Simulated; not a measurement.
The numbers below are computed, except where a source is named.
Task: Coulomb parameter of the 4d shell of the ruthenium ion Ru+ in the model configuration [Kr] 4d5.5 5p1.5, as a second difference U = [E(n + 0.5) + E(n - 0.5) - 2 E(n)] / (0.5)^2 with all orbitals relaxed. "Bare": the charge of the atom changes with n. "Screened": the 5p shell takes up the change at fixed total charge, which measures U(4d,4d) + U(5p,5p) - 2 U(4d,5p). Code: a radial shooting solver on a logarithmic mesh with Libxc functionals. Model: scalar-relativistic Kohn-Sham, SCAN, spin-unpolarised, spherical densities, finite nucleus; meta-GGA in the generalised Kohn-Sham scheme; Fermi nuclear charge, rms radius 4.4809 fm. Estimate both.

Result: U(bare) = 11.227 eV, U(screened by 5p) = 2.673 eV, against the Slater integral F0(4d,4d) = 16.378 eV with frozen orbitals.

Timing: 5 timed runs behind this took 0.09 to 0.1 s of wall time each (median 0.09 s), on one thread (processor not recorded).
